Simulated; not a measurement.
Cl4Pd, charge -2, singlet, geometry from GFN2-xTB (such geometries of metal compounds can be far from the true shape) (core potentials on Pd) (a gas-phase anion, which may not be bound at this level).

The program was given this input:
Input:
```yaml
crystal:
  periodic: [false, false, false]
  atoms:
    - {symbol: Pd, position_ang: [-0.00000000, -0.00000000, -0.00000000]}
    - {symbol: Cl, position_ang: [2.19013518, -0.73965983, 0.01465684]}
    - {symbol: Cl, position_ang: [0.73958819, 2.19017230, 0.01257871]}
    - {symbol: Cl, position_ang: [-2.19013518, 0.73965983, -0.01465684]}
    - {symbol: Cl, position_ang: [-0.73958819, -2.19017230, -0.01257871]}
basis:
  gaussian:
    orbitals: def2-SVPD
hamiltonian:
  xc: pbe
total_charge: -2
```

Problem. Estimate the total energy that PBE/def2-SVPD run with an electronic-structure code returns for this input.

Solution. -53541.4076 eV

Problem. Give the number of basis functions at the level PBE/def2-SVPD.

Solution. 142

A gas-phase anion may not be bound at this level; its values then depend on the basis.
